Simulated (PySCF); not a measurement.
PySCF 2.14 calculation with PBE0/pcSseg-1 with gauge-including orbitals and coordinates at the GFN2-xTB level; a single conformation, gas phase, one averaged value for each set of equivalent atoms, non-relativistic Hamiltonian.

Referencing at the same level of theory: TMS for ¹H (σ = 31.72 ppm), ¹³C (σ = 186.93 ppm). Shifts are as computed. Against solution values, carbons near 30 ppm lie about +3 ppm off and those near 130 ppm about +5 ppm; carbons on Cl a further +6 ppm. Of 1211 compounds with measured shifts, 218 miss one by over three times the rms of a fit or turn the order of signals round; such compounds aren't used in these exercises. Carbons bonded to Cl come out too deshielded. OH and NH positions are gas-phase values without hydrogen bonding to other molecules.

Question: Order these molecules by the shift of their most deshielded carbon-bound hydrogen, lowest δ first.
A. [SiH3]O[SiH2]O[SiH2]n1ccnc1
B. CO[C@@H]1[C@@H](F)[C@@H]1[SiH3]
C. C/C(=C/O[SiH3])CF
D. C#Cc1pc(C)oc1Cl

Answer: D (3.30 ppm, hydrogen on a terminal alkyne carbon), B (4.40 ppm, hydrogen on a three-membered-ring carbon), C (6.23 ppm, hydrogen on an alkene carbon bearing oxygen), A (7.64 ppm, hydrogen on an aromatic CH next to a ring nitrogen).

Question: Order these molecules by the shift of their most shielded carbon-bound hydrogen, lowest δ first.
A. C#Cc1pc(C)oc1Cl
B. [H]/N=C(\CC#C[SiH3])C1CC1
C. [SiH3]O[SiH2]O[SiH2]n1ccnc1
D. CO[C@@H]1[C@@H](F)[C@@H]1[SiH3]
E. Cc1cc2ccccc2n1C
F. C/C(=C/O[SiH3])CF

Answer: D (0.58 ppm, hydrogen on a three-membered-ring carbon), B (0.91 ppm, hydrogen on a three-membered-ring carbon), F (1.84 ppm, hydrogen on an allylic methyl carbon), E (2.52 ppm, hydrogen on a methyl carbon on an aromatic ring), A (2.86 ppm, hydrogen on a methyl carbon on an aromatic ring), C (7.16 ppm, hydrogen on an aromatic CH next to a ring nitrogen).

Question: How many ¹³C and ¹H signals does each give (equivalence by symmetry and fast rotation, but not about amide C–N or C=N bonds)? `[H]/N=C(\CC#C[SiH3])C1CC1`, `CO[C@@H]1[C@@H](F)[C@@H]1[SiH3]`, `[SiH3]O[SiH2]O[SiH2]n1ccnc1`, `C/C(=C/O[SiH3])CF`, `C#Cc1pc(C)oc1Cl`, `Cc1cc2ccccc2n1C`

Answer: [H]/N=C(\CC#C[SiH3])C1CC1: 6 C, 6 H; CO[C@@H]1[C@@H](F)[C@@H]1[SiH3]: 4 C, 5 H; [SiH3]O[SiH2]O[SiH2]n1ccnc1: 3 C, 6 H; C/C(=C/O[SiH3])CF: 4 C, 4 H; C#Cc1pc(C)oc1Cl: 6 C, 2 H; Cc1cc2ccccc2n1C: 10 C, 7 H.

Cost: 6 timed runs behind this (PBE0/pcSseg-1 NMR shielding; inputs of 13 to 22 atoms) needed 29 s to 2.2 min of wall time each (median 56 s), on one thread of various AMD EPYC, Arm Neoverse and Intel Xeon processors (where recorded). Some hosts were shared, so the times are rough.
